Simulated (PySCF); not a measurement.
# NMR parameters of W(C(OH)H)(CO)5

W(C(OH)H)(CO)5, C6H2O6W, point group C1.

Geometry (Å), atoms numbered from 1 in this order:
```xyz
15

W    -0.0467   -0.0475   -0.4274
C    -0.0286   -0.0704    1.6768
O     0.6488    0.7352    2.4657
H    -0.6129   -0.8016    2.2758
H     0.5066    0.5367    3.4033
C    -0.0799   -0.0694   -2.5149
O    -0.0929   -0.0796   -3.6590
C     2.0241   -0.0086   -0.4472
O     3.1669    0.0237   -0.4468
C    -2.1143   -0.0536   -0.3888
O    -3.2587   -0.0607   -0.3574
C     0.0063    2.0215   -0.4005
O     0.0470    3.1642   -0.3712
C    -0.0847   -2.1105   -0.3967
O    -0.1138   -3.2553   -0.3677
```

GIAO calculations in PySCF on the PBE0-D3(BJ)/def2-SVP structure: isolated species, scalar relativity only through the core potential, equivalent atoms averaged; basis pcSseg-1 (def2-TZVP on W).

Question: Give the isotropic shieldings (ppm) with KT2, PBE0.

Answer: 
```
             atoms                          environment     KT2    PBE0
                O7                   oxygen bonded to C  -118.7  -143.0
    O9/O11/O13/O15                   oxygen bonded to C   -63.4   -81.4
                O3                oxygen bonded to C, H   -16.8   -23.1
                C2             carbon bonded to O, W, H  -112.8  -153.0
                C6                carbon bonded to O, W   -21.5   -44.2
    C8/C10/C12/C14                carbon bonded to O, W    -8.7   -30.2
                H4  hydrogen on a carbon bonded to O, W   19.48   18.89
                H5    hydrogen on an oxygen bonded to C   21.93   22.15
HOMO–LUMO gap (eV)                                    –    2.41    3.96
```

Question: And the chemical shifts, against references computed in the same way?

Answer: 
```json
{"atoms": "O7", "nucleus, reference": "$^{17}$O, H2O", "KT2": "449.4", "PBE0": "477.5"}
{"atoms": "O9/O11/O13/O15", "nucleus, reference": "$^{17}$O, H2O", "KT2": "394.1", "PBE0": "415.9"}
{"atoms": "O3", "nucleus, reference": "$^{17}$O, H2O", "KT2": "347.4", "PBE0": "357.7"}
{"atoms": "C2", "nucleus, reference": "$^{13}$C, TMS", "KT2": "296.1", "PBE0": "337.4"}
{"atoms": "C6", "nucleus, reference": "$^{13}$C, TMS", "KT2": "204.7", "PBE0": "228.7"}
{"atoms": "C8/C10/C12/C14", "nucleus, reference": "$^{13}$C, TMS", "KT2": "191.9", "PBE0": "214.6"}
{"atoms": "H4", "nucleus, reference": "$^{1}$H, TMS", "KT2": "11.70", "PBE0": "12.38"}
{"atoms": "H5", "nucleus, reference": "$^{1}$H, TMS", "KT2": "9.25", "PBE0": "9.12"}
```

Question: Which part of the shielding of O7 depends on the functional?

Answer: Diamagnetic: KT2 402, PBE0 400 ppm; paramagnetic: KT2 -521, PBE0 -543 ppm. The diamagnetic part, set mainly by inner electrons, hardly moves; the paramagnetic part goes with low-lying magnetically allowed excitations and carries the spread.

W is described by an effective core potential, so it has no shielding of its own here; spin–orbit effects on the atoms bonded to it, which can be large, are absent, and the values of these neighbours are rough. Unscaled 17O shifts of doubly bonded oxygen tend to come out too high, by tens of ppm or more. Experimental scales use liquid or dissolved standards, which lie at an offset from isolated H2O (liquid H2O: subtract about 36 ppm).

Wall times with 15 atoms in the input: KT2/pcSseg-1 W:def2-TZVP NMR shielding, 3.5 min; PBE0/pcSseg-1 W:def2-TZVP NMR shielding, 4 min. They ran on one thread of Intel Xeon at 2.5 GHz. This isn't a like-for-like benchmark. The hosts were shared with other jobs, which can slow a run.
